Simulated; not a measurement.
One change: `[CH3][Ga]([Cl])[I]` becomes `[CH3][GaH][Cl]`.

PBE0-D4/def2-TZVP geometries, multiplicity 1.

Elements past krypton have def2 core potentials. Scalar relativity is left out up to krypton.

```csv
property,`[CH3][Ga]([Cl])[I]`
LUMO energy (PBE0/def2-TZVPP) / eV,-1.42
HOMO–LUMO gap (ωB97M-V/def2-TZVPP) / eV,10.16
LUMO energy (B3LYP/def2-TZVPP) / eV,-1.65
LUMO energy (PBE/def2-TZVPP) / eV,-2.17
size of the dipole moment (ωB97M-V/def2-TZVPP) / D,2.45
HOMO–LUMO gap (PBE0/def2-TZVPP) / eV,6.31
```

What does the change do to each property? (Best estimate.)

Computed: 
```json
{"property": "LUMO energy (PBE0/def2-TZVPP) / eV", "`[CH3][GaH][Cl]`": "-1.34", "shift": "0.08"}
{"property": "HOMO–LUMO gap (ωB97M-V/def2-TZVPP) / eV", "`[CH3][GaH][Cl]`": "10.68", "shift": "0.52"}
{"property": "LUMO energy (B3LYP/def2-TZVPP) / eV", "`[CH3][GaH][Cl]`": "-1.62", "shift": "0.03"}
{"property": "LUMO energy (PBE/def2-TZVPP) / eV", "`[CH3][GaH][Cl]`": "-2.14", "shift": "0.03"}
{"property": "size of the dipole moment (ωB97M-V/def2-TZVPP) / D", "`[CH3][GaH][Cl]`": "2.53", "shift": "0.08"}
{"property": "HOMO–LUMO gap (PBE0/def2-TZVPP) / eV", "`[CH3][GaH][Cl]`": "6.78", "shift": "0.47"}
```

With PBE0 the HOMO falls by 0.39 eV and the LUMO rises by 0.08 eV, so the gap widens by about 0.47 eV. PBE moves the HOMO by -0.24 eV and ωB97M-V by -0.47 eV. Dipoles are sizes alone; their direction can turn.

B3LYP here is the variant with VWN-RPA as its local correlation; programs differ in this.

Spin–orbit coupling is left out; it splits and shifts lone-pair levels of the heavy atoms by tenths of an eV.

Positive LUMOs are unbound, so they and the gaps depend on the basis.

Wall times of runs on species here (7 atoms): PBE0-D4/def2-TZVPP single point (2 runs), 2.5 to 11 s each; B97M-V/def2-TZVPP single point (2 runs), 8 to 23 s each; wB97M-V/def2-TZVPP single point (2 runs), 11 to 26 s each; PBE0-D4/def2-TZVP relaxation (2 runs), 18 to 43 s each; PBE0-D4/def2-TZVP vibrational analysis (2 runs), 74 s to 4.1 min each. They ran on 2 threads (processor not recorded). The program was a development build.
